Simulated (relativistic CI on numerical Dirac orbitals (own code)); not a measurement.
## Sensitivity of the levels of U15+ to α

Computed by Dirac-Coulomb-Breit CI, orbitals from a KLI potential per configuration, derivatives by finite differences, unscaled Slater integrals, QED left out (own radial code, finite nucleus).

Configuration list (outside the closed core [Kr] 4d10 4f14): 5s²5p⁶5d⁹, 5s²5p⁶5d⁸5f, 5s²5p⁵5d¹⁰, 5s²5p⁶5d⁸6s, 5s²5p⁶5d⁸6p, 5s²5p⁶5d⁷6s², 5s5p⁶5d¹⁰, 5s²5p⁵5d⁹5f. Levels of other configurations are missing.

With x = (α/α₀)² − 1 an excitation energy changes as ω = ω₀ + qx; K = 2q/ω₀ is the relative enhancement. Terms are leading LS components, so labels can repeat.

Lowest level 5s²5p⁶5d⁹ ²D5/2.

```tsv
Level	ω₀ (cm⁻¹)	q (cm⁻¹)
5s²5p⁶5d⁹ ²D3/2	71746	71390
5s²5p⁶5d⁸6s ⁴F9/2	638504	-331700
5s²5p⁶5d⁸6s ²F7/2	650693	-324600
5s²5p⁶5d⁸6s ²D5/2	657902	-331400
5s²5p⁶5d⁸6s ²D3/2	662862	-327100
5s²5p⁶5d⁸6s ⁴P1/2	691911	-324200
5s²5p⁶5d⁸6s ⁴F7/2	710503	-260800
5s²5p⁶5d⁸6s ⁴F5/2	711311	-259700
5s²5p⁶5d⁸6s ⁴P3/2	726253	-260700
5s²5p⁶5d⁸6s ⁴P5/2	727978	-258000
5s²5p⁶5d⁸6s ²P3/2	736644	-256500
5s²5p⁶5d⁸6s ²G9/2	738883	-262000
5s²5p⁶5d⁸6s ²G7/2	741062	-259100
5s²5p⁶5d⁸6s ²P1/2	742452	-256900
5s²5p⁶5d⁸6s ⁴F3/2	790345	-192700
5s²5p⁶5d⁸6s ²F5/2	794538	-188000
5s²5p⁵5d¹⁰ ²P°3/2	830991	30390
5s²5p⁶5d⁸6p ⁴D°7/2	838043	-263100
5s²5p⁶5d⁸6s ²S1/2	838285	-194000
5s²5p⁶5d⁸6p ²G°9/2	842612	-257500
5s²5p⁶5d⁸5f ⁴D°5/2	846914	-26220
5s²5p⁶5d⁸5f ⁴F°7/2	851084	-29920
5s²5p⁵5d¹⁰ ²P°3/2	853129	-112400
```

At this charge energies of transitions that change n are usually good to better than 1 %, and those within a shell (Δn = 0) to a few per cent. Terms inside the open d or f shell come out too wide with unscaled integrals, by 10 to 20 % near the neutral atom and by less at high charge. Levels and lines within the n = 5 or 6 shells can be off by up to 10 % or somewhat more, and those that change n by about 2 %, since core polarisation is missing.

(1) Which transition from the lowest level has the largest |K|?

Results:

(1) 5s²5p⁶5d⁹ ²D3/2 at 71746 cm⁻¹, K = 1.99.
